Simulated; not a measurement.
Consider the substitution at a C–C bond: `C[C@H]1O[C@@H]1Cl` + `NB(N)O` → `CNB(N)O` + `ClC1CO1`.

Isolated molecules relaxed with PBE0-D4/def2-TZVP; ΔE leaves out vibrations. CBS: MP2 limit from def2 TZ/QZ plus the TZ coupled-cluster correction, frozen cores. DFT in def2-TZVPP. B3LYP here is the variant with VWN-RPA as its local correlation; programs differ in this. Each species was taken in one conformer, which may not be the lowest.

(1) Is it downhill or uphill in electronic energy at CCSD(T)/CBS, and by how much? (Best estimate.)

(2) What do these levels give: B3LYP-D4, ωB97M-V, PBE, r2SCAN, PBE0, B3LYP, MP2/def2-TZVPP, SCS-MP2/def2-TZVPP, CCSD/def2-TZVPP, MP2/def2-QZVPP, SCS-MP2/def2-QZVPP, HF/CBS(def2)? (Best estimate.)

Largest T1 diagnostic among the species: 0.011.

Answers

(1) The program gave: Uphill: ΔE = +14.1 kcal/mol.

(2) The program gave: B3LYP-D4 13.0, ωB97M-V 13.7, PBE 13.3, r2SCAN 14.2, PBE0 13.6, B3LYP 13.2, MP2/def2-TZVPP 14.5, SCS-MP2/def2-TZVPP 13.7, CCSD/def2-TZVPP 13.6, MP2/def2-QZVPP 14.7, SCS-MP2/def2-QZVPP 14.0, HF/CBS(def2) 13.5 kcal/mol.

Wall-clock times of runs on species here (7 to 12 atoms): PBE0-D4/def2-TZVPP single point (4 runs), 1.3 to 2.6 s each; PBE0-D4/def2-TZVP vibrational analysis (3 runs), 45 s to 1.8 min each. They ran on 2 to 4 threads of Arm Neoverse V1 or Intel Xeon 6975P-C (where recorded). Some hosts were shared with other jobs. The program was a development build.
